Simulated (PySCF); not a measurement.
## Heavy-atom effects in InH2(OH) ([H][In]([H])[OH], H3InO)

Geometry (Å), atoms numbered from 1 in this order:
```xyz
5

In    0.386    0.470   -0.116
H     2.090    0.434   -0.312
H    -0.769    1.751   -0.136
O    -0.338   -1.374    0.192
H    -1.294   -1.392    0.310
```

Level of theory for the GIAO shieldings: PBE0/pcJ-1 (dyall-v2z on In), gas phase, Gaussian nuclear model, structure from PBE0-D3(BJ)/def2-SVP (PySCF integrals, density fitting).

Equivalent atoms are averaged.

Isotropic shieldings, Schrödinger Hamiltonian:
| atoms | σ (ppm) |
| --- | --- |
| In1 | 2774 |
| O4 | 232.7 |
| H2/H3 | 25.91 |
| H5 | 28.06 |

(1) Give the shieldings of the two-component calculation and the changes.

(2) How much does spin–orbit coupling lower the total energy, and what happens to the HOMO–LUMO gap?

Answers

(1) 
```csv
atoms,place against the nearest atom past Zn,scalar change,spin change,"σ, full (ppm)"
In1,itself,-36,+821,3559
O4,bonded,-14.7,+7.1,225.1
H2/H3,bonded,-0.61,-4.25,21.05
H5,2 bonds away,-0.34,-0.18,27.54
```

Scalar change: spin-free X2C less non-relativistic. Spin change: spin–orbit X2C less spin-free X2C; at a heavy nucleus it also holds the spin-dependent field terms, which shield all compounds of the element alike (a few ppm at F already). Among H and C the largest spin change is at H2/H3 (bonded): deshielded by 4.25 ppm, so its chemical shift rises against a spin-free estimate.

(2) With screened-nuclear spin–orbit coupling the energy falls by 19.9 eV, nearly all of it in the cores of the heavy atoms; the gap goes from 6.71 to 6.70 eV.

Cost: 3 timed runs behind this (PBE0/pcJ-1 In:dyall-v2z NMR shielding; inputs of 5 atoms) took 17 to 59 s of wall time each, on one thread of Arm Neoverse V1. The hosts were shared with other jobs, which can slow a run.
